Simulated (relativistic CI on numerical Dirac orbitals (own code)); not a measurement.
# Electric-dipole lines of Db LXVII

These numbers are calculated, not measured: Dirac-Coulomb-Breit CI, orbitals from a KLI potential per configuration, model QED (radiative potential, 1s self-energy scaled to tabulated hydrogen-like ionisation energies), unscaled Slater integrals (own radial code, finite nucleus).

Configuration list (outside the closed core [Ar] 3d10): 4s2 4p6 4d3, 4s2 4p6 4d2 4f, 4s2 4p5 4d4, 4s 4p6 4d4, 4s 4p6 4d3 4f, 4s2 4p6 4d 4f 5s, 4s2 4p6 4d2 5s, 4s2 4p6 4d2 5p, 4s2 4p6 4d2 5d, 4s2 4p5 4d3 5s, 4s2 4p6 4d 4f2, 4s2 4p6 4f3, 4s 4p6 4d 4f3, 4s2 4p6 4f2 5s, 4s2 4p6 4f2 5p, 4s2 4p6 4d 5s2, 4s2 4p6 4f 5s2, 4s 4p6 4d 4f 5s2, 4s2 4p6 5s2 5p. Double excitations out of closed p, d and f shells are left out; levels of such configurations are missing from the list, as are those of other unlisted configurations, and high levels can miss mixing partners. These lack a partner that the ground configuration has and come out too high: 4s2 4p6 4d2 5d, 4s2 4p5 4d3 5s.

```csv
λ vac (Å),Lower,Upper,A (s⁻¹),E lower (eV),E upper (eV)
25.246,4s2 4p6 4d3 2D_3/2 [1],4s2 4p6 4d2 4f 2F°_5/2 [46],9.67e+12,0.000,491.105
25.328,4s2 4p6 4d3 4F_5/2 [2],4s2 4p6 4d2 4f 4G°_5/2 [118],5.72e+12,109.874,599.393
25.333,4s2 4p6 4d3 4F_5/2 [2],4s2 4p6 4d2 4f 2G°_7/2 [117],3.47e+12,109.874,599.287
25.391,4s2 4p6 4d3 4P_3/2 [3],4s2 4p6 4d2 4f 4D°_3/2 [122],5.10e+12,113.305,601.599
25.478,4s2 4p6 4d3 2G_7/2 [6],4s2 4p6 4d2 4f 2H°_9/2 [125],3.60e+12,117.256,603.897
25.501,4s2 4p6 4d3 2D_3/2 [1],4s2 4p6 4d2 4f 2D°_3/2 [45],7.29e+12,0.000,486.192
25.507,4s2 4p6 4d3 4P_3/2 [3],4s2 4p6 4d2 4f 4G°_5/2 [118],3.51e+12,113.305,599.393
25.721,4s2 4p6 4d3 2G_7/2 [6],4s2 4p6 4d2 4f 2G°_7/2 [117],4.32e+12,117.256,599.287
25.732,4s2 4p6 4d3 2H_9/2 [4],4s2 4p6 4d2 4f 2H°_11/2 [116],2.96e+12,116.942,598.774
25.864,4s2 4p6 4d3 2H_9/2 [4],4s2 4p6 4d2 4f 2I°_11/2 [114],4.03e+12,116.942,596.321
25.927,4s2 4p6 4d3 2D_5/2 [7],4s2 4p6 4d2 4f 2D°_5/2 [134],6.40e+12,133.232,611.430
26.007,4s2 4p6 4d3 4F_7/2 [8],4s2 4p6 4d2 4f 4G°_9/2 [185],2.87e+12,225.353,702.090
26.217,4s2 4p6 4d3 4F_9/2 [9],4s2 4p6 4d2 4f 4G°_9/2 [185],3.73e+12,229.179,702.090
26.243,4s2 4p6 4d3 4F_9/2 [9],4s2 4p6 4d2 4f 2H°_11/2 [184],3.20e+12,229.179,701.625
26.584,4s2 4p6 4d3 2F_7/2 [14],4s2 4p6 4d2 4f 2G°_9/2 [190],4.30e+12,240.693,707.075
26.603,4s2 4p6 4d3 2H_11/2 [13],4s2 4p6 4d2 4f 2H°_11/2 [184],3.28e+12,235.571,701.625
26.745,4s2 4p6 4d3 2H_11/2 [13],4s2 4p6 4d2 4f 2I°_13/2 [183],3.53e+12,235.571,699.153
26.796,4s2 4p6 4d3 2H_9/2 [4],4s2 4p6 4d2 4f 2G°_9/2 [105],2.99e+12,116.942,579.631
28.030,4s2 4p6 4d3 2H_11/2 [13],4s2 4p5 4d4 2G°_9/2 [179],4.26e+12,235.571,677.897
28.167,4s2 4p6 4d3 4F_9/2 [9],4s2 4p5 4d4 4D°_7/2 [176],3.53e+12,229.179,669.359
```

Terms are leading LS components. Brackets give the number of a level in order of energy, since labels repeat. The list gives strong lines, with weight on those to low levels, without lines whose two gauges differ by over a factor of 2.5, among the lowest 200 of 2172 levels, so that lines to higher ones, which can be the strongest, are missing. Levels whose partners in the same complex of configurations lie outside the list can be far off, and so can their lines. Rates are taken at the computed energies, electric ones in the length gauge.

At this charge energies of transitions that change n are usually good to better than 1 %, and those within a shell (Δn = 0) to a few per cent.

LS names give the leading component of a level, which can be under half, so a name can repeat, a term be missing and a line seem to break the LS rules.

The run behind this took 1.2 s of wall time on one thread of Intel Xeon 6975P-C (Granite Rapids). The host was shared, so the time is rough.
